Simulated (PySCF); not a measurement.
These 2 structures share the formula C3H11NSi2. Method used: PBE0-D3(BJ)/def2-SVP geometry optimisation, gas phase (PySCF 2.14.0). One conformer each; no zero-point energy, no entropy. No frequencies were run at this level. Point groups hold within 0.08 Å.

**Question.** Order them by energy at this level, lowest first, and give relative energies in kcal/mol.
A. `[CH3:1][NH:2][SiH:3]1[CH2:4][SiH2:5][CH2:6]1` with C1–N2–Si3–C4 -165°
B. `[CH3:1][NH:2][CH:3]1[SiH2:4][CH2:5][SiH2:6]1` with C1–N2–C3–Si4 -173°, N2–C3–Si4–C5 144°, C3–Si4–C5–Si6 -20°, Si4–C5–Si6–C3 20°, N2–C3–Si6–C5 -144°

**Answer.** A (0.0), B (28.8).

```csv
SMILES,E (Eh),E rel (kcal/mol),dipole (D),point group,"A, B, C (MHz)"
CN[SiH]1C[SiH2]C1,-753.94921,0.0,1.42,C1,"4791, 1378, 1237"
CNC1[SiH2]C[SiH2]1,-753.90324,28.8,1.13,C1,"3721, 1668, 1234"
```

**Question.** How do the relative energies change in single points at PBE0/pcSseg-1 (no added dispersion term) on the same geometries?

**Answer.** 
```csv
SMILES,PBE0-D3(BJ)/def2-SVP (kcal/mol),PBE0/pcSseg-1 (kcal/mol),shift
CN[SiH]1C[SiH2]C1,0.0,0.0,0.0
CNC1[SiH2]C[SiH2]1,28.8,30.1,+1.3
```

Each column counts from its own lowest isomer. The order is unchanged; the largest shift is 1.3 kcal/mol.

Wall time of the runs with 17 atoms in the input: PBE0/pcSseg-1 NMR shielding (2 runs), 19 to 23 s each; PBE0-D3(BJ)/def2-SVP geometry optimisation (2 runs), 51 s to 3 min each. They ran on one thread (processor not recorded). This isn't a like-for-like benchmark.
